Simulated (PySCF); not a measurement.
Several orderings of computed values.

All species are isolated and taken at one optimised geometry, non-relativistic unless stated. Electronic properties by PySCF.

Dipoles, sizes and rotational constants follow the conformer. The torsions of the flexible species, by atom-mapped SMILES:
- `[CH3:1][C:2]#[C:3][C:4](=[O:5])[CH2:6][SiH2:7][OH:8]`: C3–C4–C6–Si7 112°, C4–C6–Si7–O8 45°, H–O8–Si7–C6 -16°
- `[CH3:1]/[CH:2]=[CH:3]/[O:4][C:5]([F:6])([F:7])[CH2:8][F:9]`: C2–C3–O4–C5 9°, C3–O4–C5–F6 -170°, O4–C5–C8–F9 -174°
- `[CH2:1]=[CH:2][CH2:3][O:4][C:5]([F:6])([F:7])[CH2:8][F:9]`: C1–C2–C3–O4 135°, C2–C3–O4–C5 179°, C3–O4–C5–F6 57°, O4–C5–C8–F9 -179°
- `[CH:1]#[C:2][C:3](=[O:4])[O:5][SiH:6]([CH3:7])[CH3:8]`: C2–C3–O5–Si6 180°, C3–O5–Si6–C7 62°
- `[CH2:1]=[CH:2][O:3][CH2:4][CH2:5][C:6]([F:7])([F:8])[F:9]`: C1–C2–O3–C4 -2°, C2–O3–C4–C5 -177°, O3–C4–C5–C6 75°, C4–C5–C6–F7 60°
- `[F:1][SiH2:2][C:3]([F:4])([F:5])[Cl:6]`: F1–Si2–C3–F4 65°
- `[CH2:1]=[CH:2][C:3](=[CH2:4])[C:5]([Cl:6])([Cl:7])[Cl:8]`: C1–C2–C3–C4 180°, C2–C3–C5–Cl6 180°

The conformers of `FC(F)[C@@H]1CO[C@@H](F)C1` aren't listed.

(1) Rank by lowest triplet excitation (Tamm–Dancoff), lowest first (TDA B3LYP/def2-SVPD at GFN2-xTB geometries).
A. `FC(F)(O/C=C/C)CF`
B. `FC(F)[C@@H]1CO[C@@H](F)C1`
C. `CC#CC(=O)C[SiH2]O`
D. `C=CCOC(F)(F)CF`

(2) By how much do the two ends of that ranking differ?

(3) Rank by lowest singlet excitation, lowest first (TDDFT B3LYP/def2-SVPD at GFN2-xTB geometries).
A. `C=CCOC(F)(F)CF`
B. `C/C=C/OC(F)(F)CF`
C. `CC#CC(=O)C[SiH2]O`
D. `FC(F)[C@@H]1CO[C@@H](F)C1`

(4) Rank by HOMO–LUMO gap, highest first (B3LYP/def2-SVPD at GFN2-xTB geometries).
A. `C=CCOC(F)(F)CF`
B. `CC#CC(=O)C[SiH2]O`
C. `FC(F)[C@@H]1CO[C@@H](F)C1`
D. `C/C=C/OC(F)(F)CF`

(5) Give the two extremes of that set in kcal/mol.

(6) Rank by HOMO energy, highest first (B3LYP/def2-SVPD at GFN2-xTB geometries).
A. `FC(F)(O/C=C/C)CF`
B. `CC#CC(=O)C[SiH2]O`
C. `C=CCOC(F)(F)CF`
D. `FC(F)[C@@H]1CO[C@@H](F)C1`

(7) Rank by smallest rotational constant, lowest first (GFN2-xTB).
A. `FC(F)(O/C=C/C)CF`
B. `C=COCCC(F)(F)F`
C. `CC#CC(=O)C[SiH2]O`
D. `C=CC(=C)C(Cl)(Cl)Cl`
E. `CC#C[C@@H]1[C@H]2C[C@@H]12`
F. `C(Cl)(F)(F)[SiH2]F`
G. `C(C(O[SiH](C)C)=O)#C`

(8) Give the two extremes of that set in cm⁻¹.

## Answers

(1) C (3.51 eV), A (4.41 eV), D (4.53 eV), B (7.62 eV).

(2) By 4.11 eV, between `FC(F)[C@@H]1CO[C@@H](F)C1` and `CC#CC(=O)C[SiH2]O`.

(3) C (3.98 eV), B (6.53 eV), A (7.23 eV), D (7.72 eV).

(4) C (8.57 eV), A (7.37 eV), D (7.01 eV), B (5.55 eV).

(5) `CC#CC(=O)C[SiH2]O`: 128 kcal/mol; `FC(F)[C@@H]1CO[C@@H](F)C1`: 198 kcal/mol.

(6) A (-7.14 eV), B (-7.60 eV), C (-7.92 eV), D (-8.32 eV).

(7) C (0.722 GHz), B (0.791 GHz), A (0.863 GHz), G (0.927 GHz), D (0.981 GHz), E (1.163 GHz), F (1.464 GHz).

(8) `CC#CC(=O)C[SiH2]O`: 0.0241 cm⁻¹; `F[SiH2]C(F)(F)Cl`: 0.0488 cm⁻¹.

Time and hardware: 9 timed runs behind this (inputs of 8 to 16 atoms) needed 34 s to 1.9 min of wall time each (median 81 s), on one thread of various Arm Neoverse and Intel Xeon processors. The hosts were shared, so the times are rough.
